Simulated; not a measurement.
Reactions of C$_{2}$H$_{7}$ClGeO$_{2}$ (`C[O][GeH]([Cl])[O]C`).

Computed with an electronic-structure code on PBE0-D4/def2-TZVP structures; ΔE is electronic, products minus reactants. CCSD(T)/CBS is the MP2 limit (def2-TZVPP, def2-QZVPP) plus CCSD(T) − MP2 in def2-TZVPP, frozen cores. This one scheme is used for every species. Functionals use def2-TZVPP. Elements past krypton have def2 core potentials. For Ge, Hf, Se outer-core shells are correlated without core-valence functions, which leaves a few kJ/mol of doubt a bond. Scalar relativity is left out up to krypton. One conformer a species, not always the lowest.

| reaction | ωB97M-V (kJ/mol) | CCSD(T)/CBS(def2) (kJ/mol) |
| --- | --- | --- |
| `C[O][GeH]([Cl])[O]C` + `[OH][Hf]([OH])([Cl])[Cl]` → `C[O][Hf]([OH])([Cl])[Cl]` + `C[O][GeH]([OH])[Cl]` | -9 | -10 |
| `C[O][GeH]([Cl])[O]C` + `O[SiH](S)[GeH3]` → `C[O][GeH]([SH])[O]C` + `O[SiH](Cl)[GeH3]` | -14 | -14 |
| `C[O][GeH]([Cl])[O]C` + `OBF` → `COBF` + `C[O][GeH]([OH])[Cl]` | 0 | 0 |
| `C[O][GeH]([Cl])[O]C` + `O[SiH2][SiH2]Cl` → `C[O][GeH]([OH])[Cl]` + `CO[SiH2][SiH2]Cl` | 0 | 1 |
| `C[O][GeH]([Cl])[O]C` + `CO[SiH](F)[SeH]` → `C[O][GeH]([Cl])[SeH]` + `CO[SiH](F)OC` | -78 | -75 |

Largest T1 diagnostic: 0.014, for `C[O][Hf]([OH])([Cl])[Cl]`.

Wall-clock times of runs on species here: PBE0-D4/def2-TZVP vibrational analysis (7 runs), 33 s to 3.2 min each. They ran on 2 to 4 threads of various Arm Neoverse and Intel Xeon processors (where recorded). Some shared hosts; development build.
